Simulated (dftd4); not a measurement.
CN, charge +1, singlet, at a GFN2-xTB geometry (a state made from the parent by changing its charge); D4 for blyp (dftd4).

Input for dftd4:
```
$ dftd4 mol.xyz --func blyp --charge 1 --json dftd4.json --noedisp --grad

# file mol.xyz
2

C     -0.00000000    -0.00000000    -0.59337256
N      0.00000000     0.00000000     0.50860505
```

**Question.** Predict the main parts of the log of this dftd4 run.

**Answer.** 
```
                    ____  _____ _____     ____  _  _
      -------------|  _ \|  ___|_   _|---|  _ \| || |------------
     |             | | | | |_    | | ___ | | | | || |_           |
     |             | |_| |  _|   | ||___|| |_| |__   _|          |
     |             |____/|_|     |_|     |____/   |_|            |
     |             ===================================           |
     |            E. Caldeweyher, S. Ehlert & S. Grimme          |
     |          Mulliken Center for Theoretical Chemistry        |
     |                    University of Bonn                     |
      -----------------------------------------------------------

Rational (Becke-Johnson) damping: blyp-D4-ATM
---------------------
  s6         1.0000
  s8         2.3408
  s9         1.0000
  a1         0.4449
  a2         4.0933
 alp        16.0000
--------------------

Dispersion energy:      -7.1696051752044E-04 Eh

Gradient norm:           6.9187002330693E-06 Eh/a0
--------------------------------------------------
     #    Z           dE/dx      dE/dy      dE/dz
--------------------------------------------------
     1    6 C     0.000E+00  0.000E+00 -4.892E-06
     2    7 N     0.000E+00  0.000E+00  4.892E-06
--------------------------------------------------

Virial:
--------------------------------------------------
      component           x          y          z
--------------------------------------------------
          x       0.000E+00  0.000E+00  0.000E+00
          y       0.000E+00  0.000E+00  0.000E+00
          z       0.000E+00  0.000E+00  1.019E-05
--------------------------------------------------

[Info] Dispersion results written to 'dftd4.txt'
[Info] JSON dump of results written to 'dftd4.json'
```
